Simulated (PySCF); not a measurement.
**Spin-rotation constants: `C1O[Si@@H](O)[C@@H]1Cl`, C₂H₅ClO₂Si**

Geometry (Å), atoms numbered from 1 in this order:
```xyz
11

O     0.7744    0.6660   -0.9667
Si   -0.4490    0.6074    0.1355
O    -0.7795   -0.9322    0.7421
C    -2.1704   -0.9040    0.3883
C    -2.2601    0.4191   -0.4022
Cl   -3.4371    1.6056    0.2103
H     0.8149   -0.0303   -1.6295
H    -0.1260    1.6646    1.1181
H    -2.8107   -0.8830    1.2850
H    -2.4289   -1.7935   -0.2110
H    -2.4518    0.2767   -1.4748
```

Method: GIAO PBE/pcSseg-1 magnetisability, rotational g tensor and spin-rotation constants, non-relativistic, gas phase in PySCF. Geometry: PBE0-D3(BJ)/def2-SVP.

(1) Give the nuclear spin-rotation constants along the inertial axes (H = +C I·J) beside the isotropic shieldings.

(2) How do the rotational constants and the g tensor change when H7, H8, H9, H10, H11 are replaced by deuterium?

## Answers

(1) Rotational constants 4.2222, 1.5597, 1.2629 GHz. A star marks the isotopologue with that one atom substituted, in its own axes.
| atom | isotope | Caa (kHz) | Cbb (kHz) | Ccc (kHz) | mean (kHz) | σ (ppm) |
| --- | --- | --- | --- | --- | --- | --- |
| Cl6 | 35Cl | 0.531 | 0.287 | 0.343 | 0.387 | 819.0 |
| H7 | 1H | -0.413 | -0.175 | -0.011 | -0.200 | 28.6 |
| H8 | 1H | -0.358 | -0.101 | 0.036 | -0.141 | 26.0 |
| H9 | 1H | -0.182 | -0.079 | -0.057 | -0.106 | 26.9 |
| H10 | 1H | -0.448 | -0.054 | 0.014 | -0.163 | 26.4 |
| H11 | 1H | -0.461 | -0.159 | 0.068 | -0.184 | 27.5 |
| O1 | 17O* | -0.500 | -0.172 | -0.197 | -0.290 | 238.4 |
| Si2 | 29Si* | -2.864 | -1.030 | -0.792 | -1.562 | 330.6 |
| O3 | 17O* | -0.806 | -0.147 | -0.222 | -0.392 | 208.2 |
| C4 | 13C* | 0.841 | 0.428 | 0.318 | 0.529 | 101.6 |
| C5 | 13C* | 0.838 | 0.276 | 0.312 | 0.475 | 125.2 |

For the geometry as given, no vibrational averaging.

(2) Constants 3.6484, 1.4801, 1.2056 GHz; g -0.0308, -0.0157, -0.0182, against -0.0351, -0.0166, -0.0191 before.

Run time: the PySCF run behind this (11 atoms in its input) needed 23 s on one thread of Intel Xeon Platinum 8488C, with a peak memory of 0.53 GiB. The host was shared with other jobs, which can slow a run.
